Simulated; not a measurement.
Species: SiBrCl, charge 0, singlet. The singlet is the ground state, as in other dihalosilylenes. SiBrCl (SMILES [Si](Cl)Br).
B3LYP-D3(BJ)/def2-TZVP minimum from the program:
```
Si
Cl 1 2.0913
Br 1 2.2726 2 101.99
```
Charge 0, spin multiplicity 1.

Total energies in def2-SVP, 18 correlated electrons, 24 frozen orbitals. UHF or UKS for unpaired electrons; spin-orbit terms are left out. Cores are frozen in correlated methods (noble-gas shells, and filled d and f shells in the p block). No relativity. The restricted determinant of BrClSi (Cl[Si]Br, singlet) is unstable towards broken spin symmetry in at least one set run.

```json
[
 {"method": "HF", "program": "unnamed code", "energy (Eh)": "-3320.35791", "minus CCSDT(Q) (mEh)": "371.77"},
 {"method": "MP2", "program": "unnamed code", "energy (Eh)": "-3320.68459", "minus CCSDT(Q) (mEh)": "45.09"},
 {"method": "CCSD", "program": "unnamed code", "energy (Eh)": "-3320.71744", "minus CCSDT(Q) (mEh)": "12.24"},
 {"method": "CCSD(T)", "program": "unnamed code", "energy (Eh)": "-3320.72784", "minus CCSDT(Q) (mEh)": "1.83"},
 {"method": "CCSDT(Q)", "program": "unnamed code", "energy (Eh)": "-3320.72968", "minus CCSDT(Q) (mEh)": "0.00"}
]
```

Rough core times of the program's runs on a shared machine: CCSD(T) under 20 s, CCSDT(Q) 50 s.
